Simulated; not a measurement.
One change: `BCC[SiH2]C` becomes `C[SiH2]CF`.

PBE0-D4/def2-TZVP geometries, multiplicity 1. Each molecule was computed in one conformer, which needn't be the lowest.

```json
{"property": "LUMO energy (PBE/def2-TZVPP) / eV", "`BCC[SiH2]C`": "-2.40"}
{"property": "HOMO energy (PBE0/def2-TZVPP) / eV", "`BCC[SiH2]C`": "-7.98"}
{"property": "LUMO energy (ωB97M-V/def2-TZVPP) / eV", "`BCC[SiH2]C`": "0.55"}
{"property": "LUMO energy (B3LYP/def2-TZVPP) / eV", "`BCC[SiH2]C`": "-1.60"}
{"property": "size of the dipole moment (PBE/def2-TZVPP) / D", "`BCC[SiH2]C`": "0.73"}
{"property": "HOMO–LUMO gap (ωB97M-V/def2-TZVPP) / eV", "`BCC[SiH2]C`": "10.77"}
```

(1) What does the change do to each property? (Estimate.)

Results:

(1) Computed: 
| property | `C[SiH2]CF` | shift |
| --- | --- | --- |
| LUMO energy (PBE/def2-TZVPP) / eV | -0.11 | 2.29 |
| HOMO energy (PBE0/def2-TZVPP) / eV | -8.45 | -0.47 |
| LUMO energy (ωB97M-V/def2-TZVPP) / eV | 2.24 | 1.69 |
| LUMO energy (B3LYP/def2-TZVPP) / eV | 0.47 | 2.07 |
| size of the dipole moment (PBE/def2-TZVPP) / D | 1.32 | 0.59 |
| HOMO–LUMO gap (ωB97M-V/def2-TZVPP) / eV | 12.99 | 2.22 |

With PBE0 the HOMO falls by 0.47 eV and the LUMO rises by 2.09 eV, so the gap widens by about 2.56 eV. PBE moves the HOMO by -0.21 eV and ωB97M-V by -0.54 eV. Dipoles are sizes alone; their direction can turn.

B3LYP here is the variant with VWN-RPA as its local correlation; programs differ in this.

Positive LUMOs are unbound, so they and the gaps depend on the basis.

Wall times of runs on species here (11 to 16 atoms): PBE0-D4/def2-TZVPP single point (2 runs), 3.7 to 3.8 s each on 2 to 4 threads; B97M-V/def2-TZVPP single point, 13 s on 2 threads; PBE0-D4/def2-TZVP relaxation (2 runs), 24 to 26 s each on 2 to 4 threads; PBE0-D4/def2-TZVP vibrational analysis, 3.1 min on 2 threads. They ran on Arm Neoverse V1 or Arm Neoverse V2. The hosts were shared, so the times are rough. The program was a development build.
